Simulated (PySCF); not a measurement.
Al(H)2(OH)(HOMe) (CH7AlO2), SMILES CO.[AlH2][OH] (of its parts, which are bonded in the computed structure), neutral, multiplicity 1.

The structure is a stationary point at B3LYP-D3(BJ)/def2-SVP. The structure was generated by enumeration; whether it is a known compound was not checked.

Two levels are set side by side: TDA-PBE/def2-SVPD (PySCF) and TDA-B3LYP/def2-SVPD (PySCF). Vertical, same geometry. The lowest singlet is HOMO→LUMO 99 % with PBE and HOMO→LUMO 98 % with the other functional; states are paired by order. Differences are taken from unrounded values.

```csv
quantity,TDA-PBE
lowest singlet excitation (eV),4.81
lowest triplet excitation (TDA) (eV),4.67
first bright state (f over 0.05) (eV),7.05
its oscillator strength,0.05
```

### Question
These are the TDA-PBE values. What does TDA-B3LYP give? (The exact figures need the calculation; the answer reports its results.)

### Answer

```json
[
 {"quantity": "lowest singlet excitation (eV)", "TDA-B3LYP": "5.55", "TDA-PBE minus TDA-B3LYP": "-0.74"},
 {"quantity": "lowest triplet excitation (TDA) (eV)", "TDA-B3LYP": "5.38", "TDA-PBE minus TDA-B3LYP": "-0.71"},
 {"quantity": "first bright state (f over 0.05) (eV)", "TDA-B3LYP": "6.73", "TDA-PBE minus TDA-B3LYP": "0.32"},
 {"quantity": "its oscillator strength", "TDA-B3LYP": "0.05", "TDA-PBE minus TDA-B3LYP": "0.00"}
]
```

A lower first singlet is the usual sign of a functional without exact exchange. Differences between two approximate levels are no errors against the true value.

Rough cost on one machine, each run with all the roots and properties that it gave: TDA-B3LYP against TDA-PBE within a factor of 2.
